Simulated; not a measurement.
Reactions of `OCS[SiH2]S`.

Gas-phase electronic energies from the program, PBE0-D4/def2-TZVP geometries. CCSD(T)/CBS is the MP2 limit (def2-TZVPP, def2-QZVPP) plus CCSD(T) − MP2 in def2-TZVPP, frozen cores. This one scheme is used for every species. Functionals use def2-TZVPP. For Ge, Se outer-core shells are correlated without core-valence functions, which leaves a few kJ/mol of doubt a bond. Scalar relativity is left out up to krypton. One conformer a species, not always the lowest.

```json
{"reaction": "`OCS[SiH2]S` + H₂ → `OCS[SiH3]` + H₂S", "MP2/CBS(def2) (eV)": "0.65", "PBE-D4 (eV)": "0.62"}
{"reaction": "`OCS[SiH2]S` + H₂Se → `S[SiH2][SeH]` + `OCS`", "MP2/CBS(def2) (eV)": "0.13", "PBE-D4 (eV)": "0.21"}
{"reaction": "`OCS[SiH2]S` + `O[SiH3]` → `O[SiH2][SiH2]S` + `OCS`", "MP2/CBS(def2) (eV)": "0.94", "PBE-D4 (eV)": "0.74"}
{"reaction": "`OCS[SiH2]S` + `C[SeH]` → `C[Se]CO` + `S[SiH2]S`", "MP2/CBS(def2) (eV)": "-0.09", "PBE-D4 (eV)": "-0.02"}
{"reaction": "`OCS[SiH2]S` + HCl → `S[SiH2]Cl` + `OCS`", "MP2/CBS(def2) (eV)": "-0.22", "PBE-D4 (eV)": "-0.12"}
{"reaction": "`OCS[SiH2]S` + `[SiH3][GeH3]` → `O[CH2][GeH2][SiH3]` + `S[SiH2]S`", "MP2/CBS(def2) (eV)": "-0.02", "PBE-D4 (eV)": "0.11"}
{"reaction": "`OCS[SiH2]S` + `O[SiH2][SiH3]` → `[SiH3][SiH2]O[SiH2]S` + `OCS`", "MP2/CBS(def2) (eV)": "-0.42", "PBE-D4 (eV)": "-0.24"}
{"reaction": "`OCS[SiH2]S` → `OCS` + `[SiH]S`", "MP2/CBS(def2) (eV)": "2.70", "PBE-D4 (eV)": "2.47"}
{"reaction": "`OCS[SiH2]S` + `BNC` → `BN(C)[SiH2]S` + `OCS`", "MP2/CBS(def2) (eV)": "0.42", "PBE-D4 (eV)": "0.58"}
{"reaction": "`OCS[SiH2]S` → `SCO[SiH2]S`", "MP2/CBS(def2) (eV)": "-0.31", "PBE-D4 (eV)": "-0.17"}
```

Q: Give the CCSD(T)/CBS values in the same order. (Estimate.)

A: the program gave: 0.53, 0.12, 0.82, -0.08, -0.22, -0.03, -0.46, 2.47, 0.39, -0.33 eV.

Largest T1 diagnostic: 0.016, for `[SiH]S`.

Wall times of runs on species here (2 to 13 atoms): PBE-D4/def2-TZVPP single point (22 runs), 0.1 to 4 s each on 2 to 4 threads; CCSD(T)/def2-QZVPP single point (5 runs), 0.15 to 27 s each on 2 threads; MP2/def2-QZVPP single point (17 runs), 4.3 to 45 s each on 2 to 4 threads; PBE0-D4/def2-TZVP vibrational analysis (16 runs), 0.15 s to 3 min each on 2 to 4 threads. They ran on various AMD EPYC, Arm Neoverse and Intel Xeon processors (where recorded). Some hosts were shared, and the program was a development build.
